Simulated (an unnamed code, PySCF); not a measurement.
Gas-phase reaction (SMILES): [NH2][Al]([NH2])[OH] + [H][H] (H2) -> [NH2][AlH][NH2] + O (H2O); hydrogen cleaves one Al-O bond, a model of a ligand-exchange step.

Geometries: B3LYP-D3(BJ)/def2-TZVP minima from the unnamed code, one conformer each, not searched for the lowest. Valence correlation only, unless marked. Spin-orbit coupling is left out. Non-relativistic. Basis-set limits of correlation are two-point, X^-3; Hartree-Fock from the larger set. Thermal terms are rigid-rotor harmonic-oscillator values from B3LYP-D3(BJ) frequencies (unnamed code or PySCF) at 298.15 K and 1 atm. 1 Eh = 627.5095 kcal/mol.

| species | E, CCSD(T)/CBS(aug-cc-pV(T+d)Z,aug-cc-pV(Q+d)Z) (unnamed code) (Eh) | E, wB97X-V/def2-TZVPD (unnamed code) (Eh) | H - E (Eh) |
|---|---|---|---|
| [NH2][Al]([NH2])[OH] | -429.73791 | -430.29726 | 0.07221 |
| [H][H] (H2) | -1.17444 | -1.17238 | 0.01336 |
| [NH2][AlH][NH2] | -354.49447 | -354.99462 | 0.06415 |
| O (H2O) | -76.37513 | -76.43464 | 0.02495 |

**Question.** Work out ΔE and ΔH at 298.15 K at the first level, then ΔH at the second.

**Answer.** 
1. ΔE = [(-354.49447) + (-76.37513)] - [(-429.73791) + (-1.17444)] = 0.04275 Eh = 26.8 kcal/mol at CCSD(T)/CBS(aug-cc-pV(T+d)Z,aug-cc-pV(Q+d)Z).
2. The terms H - E add up to 0.00353 Eh, so ΔH = (0.04275 + (0.00353))×627.5095 = 29.0 kcal/mol.
3. At wB97X-V/def2-TZVPD the same steps give ΔE = 25.3 and ΔH = 27.6 kcal/mol, a shift of -1.5 from the first level (taken before rounding).
4. These values are not checked against measurement here, since the tables used lack a sound gas-phase enthalpy of formation for at least one species.
